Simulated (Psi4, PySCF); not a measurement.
Psi4 was given this input:
```
memory 2 GB

molecule mol {
1 3
  Cl   -0.000000   -0.000000   -0.463141
  O     0.000000    0.000000    0.984174
}

set basis 6-31g**
set reference uhf
set freeze_core true
set mp2_type conv
set scf_type pk
set puream true
set d_convergence 1e-8

energy('mp2')
print_variables()
```

Task: Give the equivalent PySCF input.

Result: Several could match; the one computed here: 
```python
from pyscf import gto, scf, mp

mol = gto.M(
    atom='''
Cl   -0.00000000   -0.00000000   -0.46314092
O     0.00000000    0.00000000    0.98417445
''',
    basis='6-31g**',
    charge=1,
    spin=2,
    verbose=3,
)

mf = scf.UHF(mol)
mf.kernel()

pt = mp.MP2(mf, frozen=6)
pt.kernel()
print('E(MP2) = %.10f' % pt.e_tot)
```

Both were run: Psi4 gave -534.119553 Eh and PySCF -534.119553 Eh, 0.000 mEh apart.
